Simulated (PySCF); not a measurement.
# Tm(CH3)3 at several levels of theory

Computed with PySCF 2.14.0 (density fitting, no spin-orbit coupling) at the geometry relaxed with PBE0:

```xyz
13
Tm(CH3)3 (singlet in the valence; each metal's 4f electrons, 12 of them, lie in its core potential, out of spins and levels)
Tm    0.0000    0.0000   -0.7491
C     2.2152   -0.0017   -0.0093
H     2.9688    0.2813   -0.7707
H     2.3460    0.7171    0.8232
H     2.5244   -0.9910    0.3804
C    -1.1061    1.9193   -0.0093
H    -1.7280    2.4304   -0.7707
H    -1.7940    1.6732    0.8232
H    -0.4040    2.6817    0.3804
C    -1.1091   -1.9176   -0.0093
H    -1.2408   -2.7117   -0.7707
H    -0.5520   -2.3902    0.8232
H    -2.1204   -1.6907    0.3804
```

```
level                                                 basis    state  HOMO (eV)  gap (eV)  charge on Tm1 (e)  population of f-type functions on Tm1 (polarisation alone where 4f lies in the core)  dipole about the centre of mass (D)  largest force component (eV/Å)
 PBE0     Tm lcecp-1-SVP with ECP58, C def2-SVP, H def2-SVP  singlet      -6.27      4.59               1.07                                                                                  0.02                                 3.83                            0.01
 PBE0  Tm lcecp-1-TZVP with ECP58, C def2-TZVP, H def2-TZVP  singlet      -6.34      4.61               1.51                                                                                  0.02                                 4.01                            0.28
```

In the lcecp rows the 4f levels are missing from HOMO and gap, and the state counts the valence alone.

Charges are Mulliken's, which hang on the basis. The relaxation used the grid (50, 194), these runs (75, 302) or, all-electron (x2c bases, spin-free X2C Hamiltonian), (99, 590).

(1) A further run in the first row's basis gives HOMO (eV) -4.97, gap (eV) 2.74, charge on Tm1 (e) 0.93, population of f-type functions on Tm1 (polarisation alone where 4f lies in the core) 0.02, dipole about the centre of mass (D) 3.53, largest force component (eV/Å) 0.29. Which level was it?
A. B3LYP
B. revPBE

An lcecp potential fixes the number of 4f electrons, so in runs with it no electron can move into or out of that shell.

## Answers

(1) B. The others give HOMO -6.02 eV (B3LYP).

Time and hardware: 4 timed runs behind this (inputs of 13 atoms) took 7.7 to 39 s of wall time each, on 2 threads of Arm Neoverse V1. The hosts were shared with other jobs.
